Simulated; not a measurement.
**Molecular dynamics of CH6BNSi**

The input (input.yaml):

```yaml
crystal:
  periodic: [false, false, false]
  atoms:
    - { symbol: "N", position_ang: [-1.546808, -0.597159, -1.065497] }
    - { symbol: C, position_ang: [-0.687143, -0.768979, 0.105255] }
    - { symbol: B, position_ang: [0.463577, 0.067172, 0.512838] }
    - { symbol: Si, position_ang: [1.682556, 1.368364, 0.431619] }
    - { symbol: H, position_ang: [-1.650395, 0.432182, -1.288237] }
    - { symbol: H, position_ang: [-2.511801, -0.976955, -0.856238] }
    - { symbol: H, position_ang: [0.547412, -1.173929, -0.230885] }
    - { symbol: H, position_ang: [-1.00824, -1.660055, 0.693307] }
    - { symbol: H, position_ang: [1.648617, 2.344575, 1.514936] }
    - { symbol: H, position_ang: [3.062247, 0.964793, 0.182904] }
magnetization:
  spin_polarized: true
basis:
  gaussian: { orbitals: STO-3G }
hamiltonian:
  xc: pbe
  dispersion: d4
md:
  timestep: 0.5
  n_steps: 200
  ensemble: nve
  temperature: 300.0
  initial_velocities: maxwell_boltzmann
  seed: 3685
```

Launched with:

```bash
$ dft run input.yaml --threads 1 --pin off --max-ram 2048MiB --backend cpu --events-out ev --progress --plain --runs-dir out
```

It starts at the highest image of a converged band. Of that band: Neighbouring images differ by up to 1.4 eV, so the band resolves the path poorly. A vibrational analysis at the climbing image gives one clearly imaginary mode, 916i cm⁻¹: a first-order saddle point.

Output, in part (step lines, the closing report, with atoms numbered from 0):

```
md step     0: t =     0.00 fs  T =   300.0 K  F+E_penalty+E_count = -11032.87240991 eV  E_kin = 0.310224 eV  conserved = -11032.56218591 eV  (32 SCF iters)
[... lines left out ...]
Total energy: -11032.88793331 eV, -405.4511531892 hartree
Atom 0 at    -1.508102    -0.457604    -1.099637 Å, force     0.476845     0.361924     0.056016 eV/Å
Atom 1 at    -0.741439    -0.940292     0.157469 Å, force     0.375780     2.162981     0.636267 eV/Å
Atom 2 at     0.669859    -0.150024     0.404488 Å, force    -0.911504     1.108474     0.496431 eV/Å
Atom 3 at     1.674858     1.468284     0.427770 Å, force    -1.414349    -1.514443    -0.273961 eV/Å
Atom 4 at    -2.152074     0.339998    -0.762171 Å, force     0.130344    -0.577231    -0.123032 eV/Å
Atom 5 at    -2.167385    -1.259705    -1.354199 Å, force    -0.321508     0.189118     0.336433 eV/Å
Atom 6 at    -0.670162    -2.016197     0.086247 Å, force     0.481726    -1.270482    -0.073684 eV/Å
Atom 7 at    -1.311966    -0.756556     1.147338 Å, force     0.433830    -0.081842    -0.892834 eV/Å
Atom 8 at     1.456524     2.253774     1.672880 Å, force     0.151092    -0.561267    -0.198371 eV/Å
Atom 9 at     3.044311     1.016621     0.347135 Å, force     0.597744     0.182768     0.036736 eV/Å
Dipole moment:    -0.369330    -0.203780     0.179410 e Å
```

The steps, from the saved trajectory:

```json
{"time (fs)": "0.0", "T (K)": "300", "potential energy less start (eV)": "0.000", "conserved less start (meV/atom)": "0.00"}
{"time (fs)": "3.0", "T (K)": "196", "potential energy less start (eV)": "0.109", "conserved less start (meV/atom)": "0.12"}
{"time (fs)": "6.0", "T (K)": "202", "potential energy less start (eV)": "0.101", "conserved less start (meV/atom)": "0.05"}
{"time (fs)": "9.0", "T (K)": "191", "potential energy less start (eV)": "0.114", "conserved less start (meV/atom)": "0.06"}
{"time (fs)": "12.0", "T (K)": "194", "potential energy less start (eV)": "0.111", "conserved less start (meV/atom)": "0.10"}
{"time (fs)": "15.0", "T (K)": "270", "potential energy less start (eV)": "0.032", "conserved less start (meV/atom)": "0.02"}
{"time (fs)": "18.0", "T (K)": "316", "potential energy less start (eV)": "-0.016", "conserved less start (meV/atom)": "0.08"}
{"time (fs)": "21.0", "T (K)": "411", "potential energy less start (eV)": "-0.114", "conserved less start (meV/atom)": "0.06"}
{"time (fs)": "24.0", "T (K)": "492", "potential energy less start (eV)": "-0.198", "conserved less start (meV/atom)": "0.05"}
{"time (fs)": "27.0", "T (K)": "537", "potential energy less start (eV)": "-0.245", "conserved less start (meV/atom)": "0.05"}
{"time (fs)": "30.0", "T (K)": "534", "potential energy less start (eV)": "-0.242", "conserved less start (meV/atom)": "-0.05"}
{"time (fs)": "33.0", "T (K)": "363", "potential energy less start (eV)": "-0.064", "conserved less start (meV/atom)": "0.12"}
{"time (fs)": "36.0", "T (K)": "343", "potential energy less start (eV)": "-0.045", "conserved less start (meV/atom)": "-0.03"}
{"time (fs)": "39.0", "T (K)": "256", "potential energy less start (eV)": "0.047", "conserved less start (meV/atom)": "0.10"}
{"time (fs)": "42.0", "T (K)": "280", "potential energy less start (eV)": "0.021", "conserved less start (meV/atom)": "0.06"}
{"time (fs)": "45.0", "T (K)": "309", "potential energy less start (eV)": "-0.009", "conserved less start (meV/atom)": "0.03"}
{"time (fs)": "48.0", "T (K)": "275", "potential energy less start (eV)": "0.027", "conserved less start (meV/atom)": "0.11"}
{"time (fs)": "51.0", "T (K)": "351", "potential energy less start (eV)": "-0.053", "conserved less start (meV/atom)": "-0.02"}
{"time (fs)": "54.0", "T (K)": "388", "potential energy less start (eV)": "-0.090", "conserved less start (meV/atom)": "0.11"}
{"time (fs)": "57.0", "T (K)": "557", "potential energy less start (eV)": "-0.266", "conserved less start (meV/atom)": "-0.03"}
{"time (fs)": "60.0", "T (K)": "548", "potential energy less start (eV)": "-0.256", "conserved less start (meV/atom)": "0.05"}
{"time (fs)": "63.0", "T (K)": "493", "potential energy less start (eV)": "-0.199", "conserved less start (meV/atom)": "0.04"}
{"time (fs)": "66.0", "T (K)": "362", "potential energy less start (eV)": "-0.064", "conserved less start (meV/atom)": "0.07"}
{"time (fs)": "69.0", "T (K)": "258", "potential energy less start (eV)": "0.045", "conserved less start (meV/atom)": "0.07"}
{"time (fs)": "72.0", "T (K)": "232", "potential energy less start (eV)": "0.071", "conserved less start (meV/atom)": "0.01"}
{"time (fs)": "75.0", "T (K)": "196", "potential energy less start (eV)": "0.108", "conserved less start (meV/atom)": "0.09"}
{"time (fs)": "78.0", "T (K)": "294", "potential energy less start (eV)": "0.006", "conserved less start (meV/atom)": "0.00"}
{"time (fs)": "81.0", "T (K)": "351", "potential energy less start (eV)": "-0.052", "conserved less start (meV/atom)": "0.08"}
{"time (fs)": "84.0", "T (K)": "493", "potential energy less start (eV)": "-0.200", "conserved less start (meV/atom)": "0.01"}
{"time (fs)": "87.0", "T (K)": "522", "potential energy less start (eV)": "-0.229", "conserved less start (meV/atom)": "0.07"}
{"time (fs)": "90.0", "T (K)": "506", "potential energy less start (eV)": "-0.212", "conserved less start (meV/atom)": "0.05"}
{"time (fs)": "93.0", "T (K)": "448", "potential energy less start (eV)": "-0.153", "conserved less start (meV/atom)": "0.02"}
{"time (fs)": "96.0", "T (K)": "352", "potential energy less start (eV)": "-0.053", "conserved less start (meV/atom)": "0.08"}
{"time (fs)": "99.0", "T (K)": "342", "potential energy less start (eV)": "-0.043", "conserved less start (meV/atom)": "0.00"}
```

All steps were run. The conserved energy stayed within 0.16 meV per atom of its start (net change 0.055 meV per atom), so the integration is sound. The system heated up, since it started high on the potential surface and ran downhill. A run of 0.1 ps of so small a system gives no equilibrium averages. The orbitals stay closed-shell, which can raise the energy where a bond breaks towards radicals; this wasn't checked here. Limits of this set-up: minimal basis.

The step under study would form B3–H7 and break C2–H7. These pairs go: B3–H7 1.45 → 2.32 Å, C2–H7 1.34 → 1.08 Å. In the last frame they stand as before the step (other bonds may differ from the relaxed reactants and products). It ends as one piece, CH6BNSi. Pairs count as bonded within 1.25 times the sum of covalent radii (0.12 Å more for H–H).

Last frame:

```xyz
10
Properties=species:S:1:pos:R:3
N -1.508 -0.458 -1.100
C -0.741 -0.940 0.158
B 0.670 -0.150 0.405
Si 1.675 1.468 0.428
H -2.152 0.340 -0.762
H -2.167 -1.260 -1.354
H -0.670 -2.016 0.086
H -1.312 -0.757 1.147
H 1.456 2.254 1.673
H 3.044 1.017 0.347
```

Time of the run: 7.4 min on 1 thread of Arm Neoverse V1, on a shared host, peak memory 0.1 GiB.
